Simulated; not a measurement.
`N[Si@H]1[GeH2][C@@H]1F` + H₂ → `F[CH]1[SiH2][GeH2]1` + NH₃  (hydrogenolysis of the Si–N bond)

Isolated molecules relaxed with PBE0-D4/def2-TZVP; ΔE leaves out vibrations. CCSD(T)/CBS adds triple-zeta CCSD(T) − MP2 to the extrapolated MP2 energy (def2 sets, frozen cores). This one scheme is used for every species. DFT in def2-TZVPP. B3LYP here is the variant with VWN-RPA as its local correlation; programs differ in this. For Ge outer-core shells are correlated without core-valence functions, which leaves a few kJ/mol of doubt a bond. Scalar relativity is left out up to krypton. Each species was taken in one conformer, which may not be the lowest.

| level | ΔE (kJ/mol) | difference from CCSD(T)/CBS |
| --- | --- | --- |
| PBE-D4 | 29.2 | 0.1 |
| r2SCAN-D4 | 33.0 | 3.9 |
| PBE0-D4 | 26.3 | -2.8 |
| B3LYP-D4 | 30.8 | 1.7 |
| ωB97X-V | 26.5 | -2.6 |
| ωB97M-V | 30.1 | 1.0 |
| B2PLYP | 27.6 | -1.5 |
| PBE | 24.6 | -4.5 |
| r2SCAN | 31.7 | 2.6 |
| PBE0 | 22.2 | -6.9 |
| B3LYP | 23.5 | -5.6 |
| HF/def2-TZVPP | 14.1 | -15.0 |
| MP2/def2-TZVPP | 34.4 | 5.3 |
| SCS-MP2/def2-TZVPP | 29.7 | 0.6 |
| CCSD/def2-TZVPP | 22.6 | -6.5 |
| CCSD(T)/def2-TZVPP | 26.1 | -3.0 |
| HF/def2-QZVPP | 14.7 | -14.4 |
| MP2/def2-QZVPP | 36.4 | 7.3 |
| SCS-MP2/def2-QZVPP | 31.6 | 2.5 |
| HF/CBS(def2) | 14.8 | -14.3 |
| MP2/CBS(def2) | 37.5 | 8.4 |
| CCSD/CBS(def2) | 25.7 | -3.4 |
| CCSD(T)/CBS | 29.1 | 0 |

Largest T1 diagnostic among the species: 0.013.

In def2-TZVPP, CCSD(T) changes the Hartree–Fock value by +12.0 kJ/mol (the triples alone add +3.5 kJ/mol) and MP2 changes it by +20.4 kJ/mol. The D4 term adds +7.2 kJ/mol with B3LYP and +4.0 kJ/mol with PBE0; it sums over pairs of atoms, weighted by their polarisabilities, and B3LYP, whose exchange is more repulsive, gets the larger term.

CCSD(T)/CBS has its own doubt, a few kJ/mol and more with outer-core shells, so smaller differences from it don't rank the levels.

Wall times of runs on species here (2 to 11 atoms): B97M-V/def2-TZVPP single point (2 runs), 0.15 to 1.2 s each on 2 threads; r2SCAN-D4/def2-TZVPP single point (4 runs), 0.2 to 7.5 s each on 2 to 4 threads; CCSD(T)/def2-QZVPP single point (2 runs), 0.15 to 10 s each on 2 threads; CCSD(T)/def2-TZVPP single point (4 runs), 0.1 s to 6.6 min each on 2 to 4 threads. They ran on AMD EPYC 7R13 or Arm Neoverse V1 (where recorded). Some hosts were shared with other jobs. The program was a development build.
